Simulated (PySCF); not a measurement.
## organo-tetrel cages (RE)4S6: computed trends

5 gas-phase species were relaxed and their properties computed with PBE0-D3(BJ)/def2-SVP // PBE-D3(BJ)/def2-SVP (PySCF). The level after // gave the geometry. Delta-SCF ions had no search for a lower state. Excitations are Tamm–Dancoff values on a coarser integration grid. The basis has no diffuse functions, so Rydberg states are missing or too high.

Orbital energies are measured against the vacuum level. The ionisation energy is E(N − 1) − E(N) at the parent's geometry. Excitations are measured from the ground state at its geometry. In the def2 sets, heavy atoms carry core potentials.

A: (CH3Si)4S6 (26 atoms, charge 0, multiplicity 1)
B: (C6H5Si)4S6 (54 atoms, charge 0, multiplicity 1)
C: (CH3Ge)4S6 (26 atoms, charge 0, multiplicity 1)
D: (CH3Sn)4S6 (26 atoms, charge 0, multiplicity 1)
E: (C6H5Sn)4S6 (54 atoms, charge 0, multiplicity 1)

```json
[
 {"species": "A", "HOMO (eV)": "-7.21", "LUMO (eV)": "-0.93", "HOMO–LUMO gap (eV)": "6.28", "vertical ionisation energy (Delta-SCF) (eV)": "8.67", "S1 excitation (TDA) (eV)": "5.04", "dipole moment (D)": "0.00"},
 {"species": "B", "HOMO (eV)": "-7.15", "LUMO (eV)": "-1.28", "HOMO–LUMO gap (eV)": "5.87", "vertical ionisation energy (Delta-SCF) (eV)": "8.24", "S1 excitation (TDA) (eV)": "4.96", "dipole moment (D)": "0.03"},
 {"species": "C", "HOMO (eV)": "-7.09", "LUMO (eV)": "-1.00", "HOMO–LUMO gap (eV)": "6.09", "vertical ionisation energy (Delta-SCF) (eV)": "8.51", "S1 excitation (TDA) (eV)": "–", "dipole moment (D)": "0.00"},
 {"species": "D", "HOMO (eV)": "-7.11", "LUMO (eV)": "-1.86", "HOMO–LUMO gap (eV)": "5.25", "vertical ionisation energy (Delta-SCF) (eV)": "8.44", "S1 excitation (TDA) (eV)": "4.08", "dipole moment (D)": "0.02"},
 {"species": "E", "HOMO (eV)": "-7.12", "LUMO (eV)": "-1.97", "HOMO–LUMO gap (eV)": "5.15", "vertical ionisation energy (Delta-SCF) (eV)": "8.23", "S1 excitation (TDA) (eV)": "4.01", "dipole moment (D)": "0.01"}
]
```

The HOMO runs from -7.21 eV (A) to -7.09 eV (C), a spread of 0.12 eV. The LUMO runs from -1.97 eV (E) to -0.93 eV (A), a spread of 1.04 eV. The HOMO–LUMO gap runs from 5.15 eV (E) to 6.28 eV (A), a spread of 1.13 eV. The vertical ionisation energy (Delta-SCF) runs from 8.23 eV (E) to 8.67 eV (A), a spread of 0.44 eV. The S1 excitation (TDA) runs from 4.01 eV (E) to 5.04 eV (A), a spread of 1.03 eV. The vertical ionisation energy (Delta-SCF) plus ε(HOMO) averages 1.28 eV, a measure of how far orbital energies of this functional are from removal energies.

PBE-D3(BJ)/def2-SVP (PySCF) minus the first level at the same geometries, species by species (eV):

| species | HOMO–LUMO gap | S1 excitation (TDA) |
|---|---|---|
| A | -1.89 | -0.62 |
| B | -2.00 | -1.07 |
| C | -2.10 | – |
| D | -2.00 | -0.77 |
| E | -1.98 | -0.78 |

The mean shift of the HOMO–LUMO gap is -1.99 eV. The mean shift of the S1 excitation (TDA) is -0.81 eV.

Limits: lone species in the gas phase, one start for each with no search for lower structures at the DFT level, no frequency check at the DFT level, no zero-point, thermal or spin–orbit terms unless named.

Codes: PySCF.
